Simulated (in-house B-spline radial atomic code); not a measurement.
Configurations of Cf IV (Cf3+), with energies counted from [Rn] (5f5/2)6 (5f7/2)3. All numbers are computed (Dirac-Hartree-Fock, average of each configuration as written; Fermi nucleus of rms radius 5.84348 fm) with a radial B-spline atomic code at the basis-set limit, not measured. Energies include first-order Breit, QED and recoil terms.

Occupations are held fixed; configurations that lie above the ionisation limit could autoionise.

```json
{"configuration": "[Rn] (5f5/2)3 (5f7/2)6", "E - E(ref) (eV)": "5.8975", "highest orbital": "5f7/2", "its <r> (bohr)": "1.123"}
{"configuration": "[Rn] (5f5/2)6 (5f7/2)2 (9g9/2)1", "E - E(ref) (eV)": "33.13", "highest orbital": "9g9/2", "its <r> (bohr)": "27.71"}
{"configuration": "[Xe] 4f14 5d10 (5f5/2)1 (5f7/2)8 6s2 (6p1/2)2 (6p3/2)3 (8g7/2)1", "E - E(ref) (eV)": "56.885", "highest orbital": "8g7/2", "its <r> (bohr)": "21.37"}
{"configuration": "[Xe] 4f14 5d10 (5f5/2)4 (5f7/2)5 6s2 (6p1/2)1 (6p3/2)4 (10g7/2)1", "E - E(ref) (eV)": "70.19", "highest orbital": "10g7/2", "its <r> (bohr)": "34.81"}
{"configuration": "[Xe] (4f5/2)6 (4f7/2)7 5d10 (5f5/2)1 (5f7/2)8 6s2 6p6 (8g7/2)1", "E - E(ref) (eV)": "563.94", "highest orbital": "8g7/2", "its <r> (bohr)": "21.38"}
```

(1) Order these further configurations by energy, lowest first.
A. [Rn] (5f5/2)1 (5f7/2)7 (7p1/2)1
B. [Rn] (5f5/2)2 (5f7/2)7
C. [Xe] 4f14 (5d3/2)3 (5d5/2)6 (5f5/2)6 (5f7/2)4 6s2 6p6
D. [Rn] (5f5/2)5 (5f7/2)3 7s1
E. [Xe] 4f14 5d10 (5f5/2)6 (5f7/2)3 6s2 (6p1/2)2 (6p3/2)3 (7g9/2)1

## Answers

(1) B (6.6122 eV), D (10.63 eV), A (21.49 eV), E (48.344 eV), C (142.32 eV).

Time and hardware: 11 timed runs behind this took 1.9 to 6.8 s of wall time each (median 2.4 s), on one thread (processor not recorded).
